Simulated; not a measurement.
Relaxation of FeCl naphthalocyanine (C48H24ClFeN8) with UKS PBE-D4/def2-SVP.

```sh
$ dft run in.yaml --threads 11 --pin off --events-out ev --progress --plain --max-ram 174080MiB --backend cuda --devices 0, --max-vram 75GiB
```

```yaml
crystal:
  periodic: [false, false, false]
  atoms:
    - {symbol: C, position_ang: [0.696609, 8.987326, -0.830296]}
    - {symbol: C, position_ang: [-0.725201, 8.985035, -0.832692]}
    - {symbol: C, position_ang: [-1.422425, 7.800681, -0.649469]}
    - {symbol: C, position_ang: [-0.738040, 6.563678, -0.458919]}
    - {symbol: C, position_ang: [-1.446756, 5.340954, -0.277539]}
    - {symbol: C, position_ang: [-0.722304, 4.173784, -0.102475]}
    - {symbol: C, position_ang: [0.707089, 4.176086, -0.101292]}
    - {symbol: C, position_ang: [1.428309, 5.345474, -0.274417]}
    - {symbol: C, position_ang: [0.716179, 6.566127, -0.456799]}
    - {symbol: C, position_ang: [1.397141, 7.805148, -0.645728]}
    - {symbol: C, position_ang: [1.118457, 2.786517, 0.094738]}
    - {symbol: N, position_ang: [2.387766, 2.399070, 0.137304]}
    - {symbol: C, position_ang: [2.774610, 1.129186, 0.196439]}
    - {symbol: N, position_ang: [1.975508, 0.003473, 0.166764]}
    - {symbol: C, position_ang: [2.779005, -1.120153, 0.193221]}
    - {symbol: N, position_ang: [2.395422, -2.390422, 0.131706]}
    - {symbol: C, position_ang: [1.127504, -2.782567, 0.089437]}
    - {symbol: N, position_ang: [0.002201, -1.992540, 0.204428]}
    - {symbol: C, position_ang: [-1.120438, -2.786643, 0.088329]}
    - {symbol: N, position_ang: [-2.389395, -2.398248, 0.130320]}
    - {symbol: C, position_ang: [-2.776897, -1.129082, 0.192448]}
    - {symbol: N, position_ang: [-1.977356, -0.002850, 0.166841]}
    - {symbol: C, position_ang: [-2.780201, 1.120114, 0.195546]}
    - {symbol: N, position_ang: [-2.397388, 2.391256, 0.135929]}
    - {symbol: C, position_ang: [-1.129364, 2.782857, 0.093782]}
    - {symbol: N, position_ang: [-0.004216, 1.992607, 0.207987]}
    - {symbol: C, position_ang: [-4.182274, 0.707959, 0.257853]}
    - {symbol: C, position_ang: [-5.364473, 1.429145, 0.290015]}
    - {symbol: C, position_ang: [-6.598290, 0.716732, 0.326633]}
    - {symbol: C, position_ang: [-7.851595, 1.397639, 0.364714]}
    - {symbol: C, position_ang: [-9.047833, 0.696710, 0.396946]}
    - {symbol: C, position_ang: [-9.045706, -0.725072, 0.393433]}
    - {symbol: C, position_ang: [-7.847323, -1.422218, 0.357926]}
    - {symbol: C, position_ang: [-6.596103, -0.737406, 0.323373]}
    - {symbol: C, position_ang: [-5.360143, -1.445980, 0.284132]}
    - {symbol: C, position_ang: [-4.180060, -0.721189, 0.255273]}
    - {symbol: C, position_ang: [-0.708635, -4.175884, -0.108634]}
    - {symbol: C, position_ang: [-1.428619, -5.346197, -0.281694]}
    - {symbol: C, position_ang: [-0.715424, -6.566670, -0.460250]}
    - {symbol: C, position_ang: [-1.395418, -7.806643, -0.647012]}
    - {symbol: C, position_ang: [-0.693919, -8.989088, -0.825397]}
    - {symbol: C, position_ang: [0.727935, -8.986369, -0.822725]}
    - {symbol: C, position_ang: [1.424288, -7.801066, -0.643125]}
    - {symbol: C, position_ang: [0.738828, -6.563898, -0.458389]}
    - {symbol: C, position_ang: [1.446352, -5.340279, -0.279073]}
    - {symbol: C, position_ang: [0.720859, -4.173220, -0.107673]}
    - {symbol: C, position_ang: [4.180741, -0.707348, 0.255717]}
    - {symbol: C, position_ang: [5.363335, -1.428089, 0.284511]}
    - {symbol: C, position_ang: [6.596842, -0.715247, 0.322687]}
    - {symbol: C, position_ang: [7.850529, -1.395599, 0.356249]}
    - {symbol: C, position_ang: [9.046362, -0.694110, 0.391347]}
    - {symbol: C, position_ang: [9.043513, 0.727676, 0.395123]}
    - {symbol: C, position_ang: [7.844821, 1.424332, 0.363049]}
    - {symbol: C, position_ang: [6.593954, 0.738929, 0.325970]}
    - {symbol: C, position_ang: [5.357648, 1.446981, 0.290045]}
    - {symbol: C, position_ang: [4.177953, 0.721704, 0.258102]}
    - {symbol: H, position_ang: [1.240524, 9.933160, -0.975114]}
    - {symbol: H, position_ang: [-1.271900, 9.928869, -0.980007]}
    - {symbol: H, position_ang: [-2.523540, 7.796522, -0.650433]}
    - {symbol: H, position_ang: [-2.547022, 5.324729, -0.277740]}
    - {symbol: H, position_ang: [2.528612, 5.332520, -0.272665]}
    - {symbol: H, position_ang: [2.498274, 7.803831, -0.644627]}
    - {symbol: H, position_ang: [-5.351737, 2.529437, 0.286583]}
    - {symbol: H, position_ang: [-7.850886, 2.498791, 0.367317]}
    - {symbol: H, position_ang: [-10.004813, 1.240461, 0.425486]}
    - {symbol: H, position_ang: [-10.001075, -1.271639, 0.418825]}
    - {symbol: H, position_ang: [-7.843034, -2.523360, 0.355018]}
    - {symbol: H, position_ang: [-5.344197, -2.546216, 0.276026]}
    - {symbol: H, position_ang: [-2.528938, -5.334540, -0.281068]}
    - {symbol: H, position_ang: [-2.496549, -7.806366, -0.647584]}
    - {symbol: H, position_ang: [-1.237152, -9.935553, -0.968210]}
    - {symbol: H, position_ang: [1.274987, -9.930640, -0.965082]}
    - {symbol: H, position_ang: [2.525391, -7.795722, -0.641361]}
    - {symbol: H, position_ang: [2.546615, -5.322461, -0.276412]}
    - {symbol: H, position_ang: [5.350805, -2.528359, 0.275565]}
    - {symbol: H, position_ang: [7.850220, -2.496732, 0.353771]}
    - {symbol: H, position_ang: [10.003704, -1.237243, 0.416181]}
    - {symbol: H, position_ang: [9.998680, 1.274662, 0.422287]}
    - {symbol: H, position_ang: [7.839974, 2.525469, 0.365640]}
    - {symbol: H, position_ang: [5.341213, 2.547198, 0.285078]}
    - {symbol: Fe, position_ang: [-0.000542, -0.000771, 0.742787]}
    - {symbol: Cl, position_ang: [0.001423, 0.000950, 2.938116]}
basis:
  gaussian: {orbitals: def2-SVP, fitting: {mean_field: def2-universal-jkfit}}
magnetization: {spin_polarized: true, initial_magnetization: 3}
hamiltonian: {xc: pbe, dispersion: d4}
scf: {lower_state_search: "off"}
output: {orbitals: {seedname: orbitals}}
relax: {f_tol: 0.03, max_steps: 70}
```

Hardware: 11 threads of AMD EPYC 7R13 on a shared host and a whole NVIDIA H100 80GB HBM3. Wall time 92 s, peak host memory 1.5 GiB.

Positions (Å) and forces (eV/Å) at steps 1, 2 of 16:

```xyz
82
step=1 energy=-108869.1157 eV
C     0.697    8.987   -0.830    0.024   -0.012    0.006
C    -0.725    8.985   -0.833   -0.023   -0.016    0.010
C    -1.422    7.801   -0.649   -0.009    0.025   -0.005
C    -0.738    6.564   -0.459   -0.011   -0.037    0.008
C    -1.447    5.341   -0.278   -0.031    0.025   -0.013
C    -0.722    4.174   -0.102    0.028   -0.115    0.023
C     0.707    4.176   -0.101   -0.028   -0.115    0.022
C     1.428    5.345   -0.274    0.030    0.030   -0.015
C     0.716    6.566   -0.457    0.010   -0.045   -0.001
C     1.397    7.805   -0.646    0.010    0.026   -0.003
C     1.118    2.787    0.095    0.173   -0.195    0.028
N     2.388    2.399    0.137    0.073    0.016    0.050
C     2.775    1.129    0.196   -0.128    0.201    0.016
N     1.976    0.003    0.167   -0.704   -0.014    0.662
C     2.779   -1.120    0.193   -0.145   -0.174    0.018
N     2.395   -2.390    0.132    0.081   -0.034    0.050
C     1.128   -2.783    0.089    0.171    0.205    0.028
N     0.002   -1.993    0.204   -0.001    0.744    0.369
C    -1.120   -2.787    0.088   -0.166    0.210    0.030
N    -2.389   -2.398    0.130   -0.084   -0.034    0.049
C    -2.777   -1.129    0.192    0.140   -0.181    0.021
N    -1.977   -0.003    0.167    0.711   -0.012    0.657
C    -2.780    1.120    0.196    0.125    0.205    0.023
N    -2.397    2.391    0.136   -0.075    0.015    0.050
C    -1.129    2.783    0.094   -0.173   -0.193    0.026
N    -0.004    1.993    0.208    0.004   -0.756    0.373
C    -4.182    0.708    0.258    0.119   -0.013   -0.083
C    -5.364    1.429    0.290   -0.041    0.016   -0.006
C    -6.598    0.717    0.327    0.046    0.029    0.012
C    -7.852    1.398    0.365   -0.032   -0.002    0.000
C    -9.048    0.697    0.397    0.021    0.039    0.000
C    -9.046   -0.725    0.393    0.024   -0.037   -0.002
C    -7.847   -1.422    0.358   -0.034    0.001    0.000
C    -6.596   -0.737    0.323    0.048   -0.028    0.011
C    -5.360   -1.446    0.284   -0.042   -0.017   -0.006
C    -4.180   -0.721    0.255    0.114    0.012   -0.082
C    -0.709   -4.176   -0.109    0.031    0.111    0.023
C    -1.429   -5.346   -0.282   -0.033   -0.024   -0.012
C    -0.715   -6.567   -0.460   -0.010    0.039    0.004
C    -1.395   -7.807   -0.647   -0.010   -0.024    0.000
C    -0.694   -8.989   -0.825   -0.021    0.013    0.012
C     0.728   -8.986   -0.823    0.020    0.013   -0.002
C     1.424   -7.801   -0.643    0.010   -0.024    0.001
C     0.739   -6.564   -0.458    0.009    0.045   -0.001
C     1.446   -5.340   -0.279    0.032   -0.022   -0.011
C     0.721   -4.173   -0.108   -0.030    0.113    0.024
C     4.181   -0.707    0.256   -0.114    0.008   -0.079
C     5.363   -1.428    0.285    0.039   -0.016   -0.012
C     6.597   -0.715    0.323   -0.047   -0.028    0.013
C     7.851   -1.396    0.356    0.033    0.002    0.004
C     9.046   -0.694    0.391   -0.022   -0.038   -0.002
C     9.044    0.728    0.395   -0.020    0.037   -0.007
C     7.845    1.424    0.363    0.031   -0.001    0.004
C     6.594    0.739    0.326   -0.047    0.027    0.011
C     5.358    1.447    0.290    0.041    0.017   -0.013
C     4.178    0.722    0.258   -0.115   -0.011   -0.078
H     1.241    9.933   -0.975   -0.001   -0.004   -0.002
H    -1.272    9.929   -0.980    0.002   -0.003    0.001
H    -2.524    7.797   -0.650   -0.001   -0.001    0.000
H    -2.547    5.325   -0.278    0.002    0.001   -0.003
H     2.529    5.333   -0.273   -0.002    0.001   -0.003
H     2.498    7.804   -0.645    0.000    0.002    0.003
H    -5.352    2.529    0.287   -0.001   -0.002   -0.003
H    -7.851    2.499    0.367    0.001   -0.001    0.002
H   -10.005    1.240    0.425    0.017   -0.006   -0.001
H   -10.001   -1.272    0.419    0.015    0.004    0.000
H    -7.843   -2.523    0.355    0.000    0.001    0.002
H    -5.344   -2.546    0.276   -0.001    0.002   -0.002
H    -2.529   -5.335   -0.281    0.002    0.000   -0.004
H    -2.497   -7.806   -0.648    0.000    0.000   -0.001
H    -1.237   -9.936   -0.968    0.001    0.002   -0.002
H     1.275   -9.931   -0.965    0.001    0.001    0.001
H     2.525   -7.796   -0.641    0.001   -0.003    0.000
H     2.547   -5.322   -0.276   -0.002   -0.005   -0.004
H     5.351   -2.528    0.276    0.003    0.002    0.000
H     7.850   -2.497    0.354    0.000    0.000    0.001
H    10.004   -1.237    0.416   -0.015    0.004    0.001
H     9.999    1.275    0.422   -0.017   -0.006    0.002
H     7.840    2.525    0.366   -0.001   -0.001    0.001
H     5.341    2.547    0.285    0.000   -0.001    0.001
Fe   -0.001   -0.001    0.743   -0.005    0.008   -2.109
Cl    0.001    0.001    2.938   -0.001   -0.002   -0.086
82
step=2 energy=-108869.4292 eV
C     0.696    8.972   -0.818    0.013   -0.007    0.000
C    -0.726    8.970   -0.819   -0.013   -0.009   -0.003
C    -1.423    7.786   -0.638   -0.001    0.015   -0.002
C    -0.738    6.549   -0.448   -0.009   -0.023   -0.005
C    -1.447    5.326   -0.267   -0.011    0.019   -0.003
C    -0.722    4.159   -0.091    0.024   -0.043    0.080
C     0.707    4.162   -0.090   -0.024   -0.043    0.082
C     1.429    5.331   -0.264    0.011    0.021   -0.003
C     0.716    6.551   -0.447    0.009   -0.024    0.004
C     1.397    7.791   -0.635    0.001    0.014   -0.004
C     1.120    2.775    0.106    0.030   -0.039   -0.119
N     2.389    2.397    0.157    0.037    0.046    0.027
C     2.773    1.130    0.214    0.000    0.023   -0.090
N     1.976    0.004    0.184   -0.640   -0.009    0.301
C     2.778   -1.121    0.211   -0.012   -0.003   -0.091
N     2.397   -2.389    0.152    0.042   -0.060    0.028
C     1.129   -2.770    0.101    0.028    0.047   -0.119
N     0.002   -1.977    0.185   -0.003    0.635    0.159
C    -1.121   -2.774    0.101   -0.024    0.051   -0.120
N    -2.391   -2.397    0.151   -0.043   -0.060    0.028
C    -2.775   -1.130    0.211    0.009   -0.008   -0.092
N    -1.977   -0.003    0.184    0.646   -0.007    0.303
C    -2.779    1.121    0.213   -0.002    0.025   -0.093
N    -2.399    2.389    0.156   -0.038    0.046    0.028
C    -1.130    2.771    0.105   -0.030   -0.038   -0.118
N    -0.004    1.977    0.189    0.002   -0.644    0.158
C    -4.179    0.708    0.254    0.060   -0.023    0.007
C    -5.361    1.430    0.279   -0.016    0.004    0.036
C    -6.594    0.717    0.320    0.020    0.013   -0.021
C    -7.847    1.398    0.360   -0.017   -0.004    0.000
C    -9.042    0.697    0.394    0.007    0.015    0.001
C    -9.040   -0.725    0.391    0.007   -0.015    0.003
C    -7.843   -1.423    0.354   -0.017    0.003    0.000
C    -6.592   -0.738    0.317    0.021   -0.013   -0.021
C    -5.357   -1.447    0.274   -0.016   -0.004    0.036
C    -4.177   -0.721    0.252    0.057    0.022    0.007
C    -0.708   -4.161   -0.096    0.026    0.039    0.083
C    -1.429   -5.331   -0.270   -0.012   -0.018   -0.005
C    -0.716   -6.551   -0.449   -0.009    0.022    0.000
C    -1.396   -7.792   -0.635   -0.001   -0.013   -0.006
C    -0.695   -8.974   -0.813   -0.012    0.008   -0.006
C     0.728   -8.971   -0.812    0.011    0.005    0.008
C     1.424   -7.786   -0.632    0.001   -0.011   -0.009
C     0.739   -6.549   -0.448    0.008    0.023    0.004
C     1.447   -5.326   -0.268    0.012   -0.016   -0.005
C     0.721   -4.159   -0.095   -0.025    0.041    0.083
C     4.178   -0.707    0.252   -0.057    0.020    0.005
C     5.360   -1.429    0.274    0.014   -0.004    0.041
C     6.593   -0.716    0.317   -0.020   -0.012   -0.023
C     7.846   -1.396    0.353    0.016    0.004   -0.003
C     9.041   -0.695    0.389   -0.007   -0.015    0.002
C     9.038    0.728    0.392   -0.006    0.015    0.008
C     7.841    1.425    0.359    0.016   -0.004   -0.004
C     6.590    0.739    0.319   -0.020    0.012   -0.021
C     5.355    1.448    0.279    0.016    0.004    0.041
C     4.175    0.722    0.254   -0.057   -0.022    0.004
H     1.240    9.918   -0.965   -0.001   -0.001    0.005
H    -1.272    9.914   -0.967    0.001   -0.001    0.004
H    -2.524    7.782   -0.639    0.000   -0.002    0.002
H    -2.548    5.310   -0.269    0.001    0.000    0.006
H     2.529    5.318   -0.265   -0.001    0.000    0.005
H     2.498    7.790   -0.633    0.000   -0.001   -0.001
H    -5.349    2.530    0.276    0.000   -0.001   -0.002
H    -7.846    2.499    0.364    0.002   -0.001   -0.002
H    -9.999    1.240    0.424    0.004   -0.002    0.001
H    -9.995   -1.272    0.419    0.003    0.002    0.000
H    -7.839   -2.524    0.353    0.001    0.001   -0.002
H    -5.341   -2.547    0.268    0.000    0.001   -0.002
H    -2.529   -5.319   -0.273    0.001    0.001    0.007
H    -2.497   -7.791   -0.637    0.000    0.001    0.003
H    -1.238   -9.920   -0.958    0.001    0.000    0.005
H     1.275   -9.915   -0.955    0.000    0.001    0.002
H     2.525   -7.782   -0.631    0.000    0.000    0.001
H     2.547   -5.308   -0.268   -0.002   -0.002    0.006
H     5.348   -2.529    0.268    0.001    0.001   -0.004
H     7.846   -2.497    0.352   -0.001    0.000    0.000
H     9.998   -1.238    0.417   -0.004    0.002    0.000
H     9.993    1.274    0.422   -0.004   -0.002   -0.002
H     7.836    2.526    0.362   -0.001    0.000   -0.001
H     5.338    2.548    0.277    0.000   -0.001   -0.005
Fe   -0.001    0.000    0.551   -0.002    0.004   -0.857
Cl    0.001    0.000    2.743   -0.001   -0.002    0.253
```

Single mean-field runs in def2-SVP are fitted with def2-universal-jkfit.
